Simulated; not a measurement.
Reactions of H$_{6}$N$_{2}$O$_{2}$Ti (`[NH2][Ti]([NH2])([OH])[OH]`).

Computed with an electronic-structure code on PBE0-D4/def2-TZVP structures; ΔE is electronic, products minus reactants. CCSD(T)/CBS adds triple-zeta CCSD(T) − MP2 to the extrapolated MP2 energy (def2 sets, frozen cores). Functionals use def2-TZVPP. For Mg, Ti outer-core shells are correlated without core-valence functions, which leaves a few kJ/mol of doubt a bond. Scalar relativity is left out up to krypton. One conformer a species, not always the lowest.

```
                                                                                               reaction  CCSD(T)/CBS(def2) (kJ/mol)
            `[NH2][Ti]([NH2])([OH])[OH]` + `[F][Mg][Cl]` → `[NH2][Ti]([OH])([OH])[Cl]` + `[NH2][Mg][F]`                           ?
     `[NH2][Ti]([NH2])([OH])[OH]` + `O[SiH2]OC[SiH3]` → `[NH2][Ti]([OH])([OH])[OH]` + `N[SiH2]OC[SiH3]`                         -15
`[NH2][Ti]([NH2])([OH])[OH]` + `[OH][Al]([F])[SH]` → `[NH2][Ti]([OH])([OH])[F]` + `[NH2][Al]([OH])[SH]`                          -6
  `[NH2][Ti]([NH2])([OH])[OH]` + `O[Si]1(F)C[SiH2]1` → `[NH2][Ti]([OH])([OH])[F]` + `N[Si]1(O)C[SiH2]1`                         -23
```

**Question.** Fill in the missing values. (An estimate is asked.)

**Answer.** Computed: `[NH2][Ti]([NH2])([OH])[OH]` + `[F][Mg][Cl]` → `[NH2][Ti]([OH])([OH])[Cl]` + `[NH2][Mg][F]`: +44.0 kJ/mol.

Largest T1 diagnostic: 0.024, for `[NH2][Ti]([OH])([OH])[Cl]`.

Wall times of runs on species here (3 to 14 atoms): PBE0-D4/def2-TZVPP single point (12 runs), 0.5 to 6.5 s each on 2 to 4 threads; CCSD(T)/def2-TZVPP single point (12 runs), 1.5 s to 8.6 min each on 2 to 4 threads, plus one NVIDIA H100 GPU for one of the runs. They ran on various AMD EPYC, Arm Neoverse and Intel Xeon processors (where recorded). Some hosts and some GPUs were shared with other jobs. The program was a development build.
